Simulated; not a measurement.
Results of a calculation; reference values are marked as such.
Sg V, 102 electrons, occupied as [Rn] 5f14 6d2 (the NIST ground configuration). Level of theory: Dirac Kohn-Sham, LDA (Slater exchange, Perdew-Wang correlation), spin-unpolarised, spherical densities, finite nucleus; open shells are shared between the two j in proportion to 2j + 1; Fermi nuclear charge, rms radius 5.97 fm (estimated from 0.836 A^(1/3) + 0.57 fm) (a radial shooting solver on a logarithmic mesh with Libxc functionals).

Normalised radial functions P(r) = r R(r) (large component), r in bohr:

r,6p3/2
0.0006435,0.0010
0.0008651,0.0018
0.001172,0.0030
0.001576,0.0051
0.002136,0.0087
0.002895,0.0146
0.003893,0.0239
0.005276,0.0387
0.00715,0.0610
0.009613,0.0914
0.01303,0.1307
0.01752,0.1710
0.02374,0.1980
0.03217,0.1820
0.04326,0.0948
0.05862,-0.0700
0.07945,-0.2352
0.1068,-0.2462
0.1448,-0.0027
0.1946,0.3126
0.2638,0.3004
0.3575,-0.1733
0.4806,-0.5346
0.6514,-0.2063
0.8758,0.5392
1.187,0.9934
1.609,0.8522
2.163,0.4457
2.931,0.1334
3.972,0.0202
5.341,0.0014

6p3/2: eigenvalue -75.072 eV, 4 radial nodes at r = 0.0521, 0.145, 0.325, 0.710 bohr, <r> = 1.41 bohr, 90 % of the charge inside 2.02 bohr.

Timing: the run behind this took 0.24 s on one thread (processor not recorded).
